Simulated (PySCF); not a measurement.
The PySCF input:
```python
from pyscf import gto, scf, dft

mol = gto.M(
    atom='''
C    -0.015834    0.011528    1.498949
C    -0.002228    0.023745    0.204928
H    -0.022239   -0.691296    2.297869
C     0.002694    1.291620   -0.607338
H    -0.006628    2.164020    0.039428
H     0.890909    1.327606   -1.236937
H    -0.872242    1.322545   -1.255524
C     0.010334   -1.241613   -0.642200
H     0.006297   -2.130183   -0.017263
H    -0.867356   -1.254725   -1.286123
H     0.901464   -1.249647   -1.267477
''',
    basis='6-31g**',
    charge=0,
    spin=1,
    verbose=4,
)

mf = dft.UKS(mol)
mf.xc = 'r2scan'
mf.kernel()
```

**Question.** Estimate the dipole moment that R2SCAN/6-31G** (PySCF) returns for this input.

**Answer.** 0.91 D

**Question.** Predict the nuclear repulsion energy from R2SCAN/6-31G**.

**Answer.** 112.5145 Eh

**Question.** Estimate the Mulliken (on the basis functions themselves) charges in atom order that R2SCAN/6-31G** returns for this input.

**Answer.** C1 -0.22, C2 0.07, H3 0.13, C4 -0.40, H5 0.14, H6 0.14, H7 0.14, C8 -0.41, H9 0.14, H10 0.14, H11 0.14

**Question.** Give the <S^2> at the level R2SCAN/6-31G**.

**Answer.** 0.766

**Question.** What is the computed number of basis functions (R2SCAN/6-31G**)?

**Answer.** 91

**Question.** Give the HOMO energy at the level R2SCAN/6-31G**.

**Answer.** -5.26 eV

These values belong to the state on which the SCF converged, which isn't shown to be the lowest.
